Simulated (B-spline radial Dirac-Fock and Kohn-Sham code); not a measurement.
**L-shell conversion coefficients of Fl against transition energy**

Calculated with a B-spline atomic structure program, using a Dirac-Hartree-Slater potential of the neutral atom with a Latter tail (no hole, which puts coefficients of high multipoles low close above an edge), finite nucleus with surface currents. Subshells within 1 keV of threshold and pair formation are left out.

```
energy (keV)       E2       E3        E5       M1      M2        M5
          50     1750    48200  2.73e+06      289    9440  1.81e+08
        55.3     1080    28100  1.86e+06      215    5960  8.61e+07
        66.4      457    10500    805000      126    2610  2.19e+07
        79.8      194     3950    308000     73.3    1160  5.50e+06
        92.7     97.4     1790    133000     47.3     602  1.79e+06
         100     68.9     1200     86000     37.9     434  1.01e+06
         117     33.9      529     34200     24.0     223    317000
         149     11.7      153      8050     12.0    82.5     54400
         169     6.76     81.5      3780     8.32    49.8     22200
         172     6.27     74.7      3400     7.91    46.5     19600
         200     3.32     35.6      1380     5.13    25.8      6870
         219     2.28     22.9       806     3.96    18.2      3700
         271    0.967     8.39       232     2.16    8.25       908
         300    0.651     5.27       130     1.62    5.71       475
         389    0.247     1.68      30.7    0.777    2.31      98.2
         500    0.104    0.594      8.18    0.384    1.00      23.9
         745   0.0300    0.133      1.19    0.125   0.290      3.21
        1000   0.0134   0.0499     0.331   0.0547   0.122     0.873
        1040   0.0121   0.0441     0.282   0.0489   0.109     0.742
        1080   0.0110   0.0392     0.243   0.0440  0.0984     0.636
        1190  0.00861   0.0293     0.166   0.0334  0.0750     0.432
        1610  0.00421   0.0125    0.0553   0.0140  0.0328     0.141
        1830  0.00316  0.00891    0.0361  0.00963  0.0233    0.0913
        2000  0.00260  0.00711    0.0272  0.00741  0.0185    0.0682
        2200  0.00211  0.00561    0.0202  0.00558  0.0144    0.0503
```

Problem. How fast do they fall between 1830 and 2200 keV?

Solution. As powers of the energy: E2 E^-2.20, E3 E^-2.51, E5 E^-3.14, M1 E^-2.96, M2 E^-2.63, M5 E^-3.24.
